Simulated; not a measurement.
**Abstraction of H: SiH2(OH)(SiH3) + C2H6InO → SiH(OH)(SiH3) + C2H7InO**

Species: SiH2(OH)(SiH3) (disilanol), singlet; C2H6InO `C[CH2][In][OH]`, doublet; SiH(OH)(SiH3), doublet; C2H7InO `C[CH2][InH][OH]`, singlet. A radical takes H: the energy is the difference in strength between the Si–H bond broken and the In–H bond made.

Shapes, held fixed at every level: PBE0-D4/def2-TZVP. Flexible molecules stand in one conformer, not always the lowest. Programs: an electronic-structure code. The zero-point and thermal change to 298 K, harmonic and unscaled (PBE0-D4/def2-TZVP), is -4.3 kJ/mol.

```tsv
level	kind	ΔH(298 K) (kJ/mol)	less CCSD(T)/def2-TZVPP	core time (sum over the molecules)
HF/def2-TZVPP	Hartree–Fock	+91.3	+2.1	–
SPW92/def2-TZVPP	LDA	+86.8	-2.4	15 s
B3LYP-D4/def2-TZVPP	global hybrid	+102.1	+12.9	46 s
r2SCAN0-D4/def2-TZVPP	global hybrid	+89.9	+0.7	54 s
wB97M-V/def2-TZVPP	range-separated hybrid	+90.9	+1.7	1.8 min
wB97X-V/def2-TZVPP	range-separated hybrid	+86.3	-2.9	93 s
CCSD/def2-TZVPP	coupled cluster or CI	+89.7	+0.5	–
CCSD(T)/def2-TZVPP	coupled cluster or CI	+89.2	0.0	59 min
```

The highest level, CCSD(T)/def2-TZVPP, gives ΔH(298 K) = +89.2 kJ/mol; the levels span +86.3 to +102.1. The column of differences is taken from that level and isn't an error. No measured value is set beside it here. Open shells run unrestricted unless RO is named. For atoms past krypton def2 sets carry core potentials with scalar relativity. Correlated rows may include outer-core shells of In, which these sets cover unevenly. Core time is wall time times threads, on shared x86 and Arm servers, and rough.

Run times: 28 timed runs behind this (inputs of 8 to 11 atoms) needed 0.75 s to 12 min of wall time each (median 5.8 s), on 2 to 4 threads of various AMD EPYC and Intel Xeon processors (where recorded), plus one NVIDIA H100 GPU for one of the runs. Some hosts and some GPUs were shared, so the times are rough. The program was a development build.
